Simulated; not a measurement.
Consider the ligand exchange at the Al–Cl bond: `C[S][Al]([F])[Cl]` + NH₃ → `C[S][Al]([NH2])[F]` + HCl.

Program: an electronic-structure code. Geometries: PBE0-D4/def2-TZVP. ΔE: electronic, gas phase. CCSD(T)/CBS adds triple-zeta CCSD(T) − MP2 to the extrapolated MP2 energy (def2 sets, frozen cores). This one scheme is used for every species. DFT in def2-TZVPP. One conformer a species, not always the lowest.

`C[S][Al]([F])[Cl]`:

Cartesian coordinates in Å:
```
C 1.183 -0.071 -0.808
S -0.294 -1.120 -0.568
Al -1.378 0.015 0.894
F -0.751 1.429 1.449
Cl -3.207 -0.635 1.630
H 1.154 0.822 -0.187
H 2.063 -0.659 -0.553
H 1.229 0.218 -1.856
```

NH₃:

Cartesian coordinates in Å:
```
N 0.223 0.146 -0.092
H 0.493 -0.590 0.550
H -0.437 0.738 0.396
H -0.279 -0.294 -0.854
```

`C[S][Al]([NH2])[F]`:

```xyz
10

C    -0.694    1.779   -1.036
S    -0.913    0.915    0.559
Al    0.384   -0.793    0.289
N     0.623   -2.011    1.528
F     1.178   -0.953   -1.151
H    -0.064    1.214   -1.719
H    -1.676    1.919   -1.485
H    -0.240    2.750   -0.846
H     0.185   -2.003    2.434
H     1.218   -2.816    1.427
```

HCl:

```xyz
2

Cl    0.574   -0.140    0.246
H    -0.574    0.140   -0.246
```

| level | ΔE (kJ/mol) |
| --- | --- |
| ωB97X-V | 70.1 |
| CCSD/def2-TZVPP | 67.5 |

(1) What does CCSD(T)/CBS give? (Estimate.)

Largest T1 diagnostic among the species: 0.011.

## Answers

(1) The program gave: +70.9 kJ/mol. The listed levels differ from it by -0.8, -3.4 kJ/mol.

In def2-TZVPP, CCSD(T) changes the Hartree–Fock value by −7.2 kJ/mol (the triples alone add +0.4 kJ/mol) and MP2 changes it by −4.9 kJ/mol.

CCSD(T)/CBS has its own doubt, a few kJ/mol and more with outer-core shells, so smaller differences from it don't rank the levels.

Wall times of runs on species here (2 to 10 atoms): PBE0-D4/def2-TZVPP single point (4 runs), 0.2 to 15 s each; wB97X-V/def2-TZVPP single point (4 runs), 0.6 to 28 s each; PBE0-D4/def2-TZVP vibrational analysis (3 runs), 1.5 s to 2.6 min each; PBE0-D4/def2-TZVP relaxation (4 runs), 0.65 s to 4.9 min each; CCSD(T)/def2-TZVPP single point (4 runs), 0.25 s to 2.1 min each. They ran on 2 to 4 threads of AMD EPYC 7R13 or Arm Neoverse V2 (where recorded). Some hosts were shared with other jobs. The program was a development build.
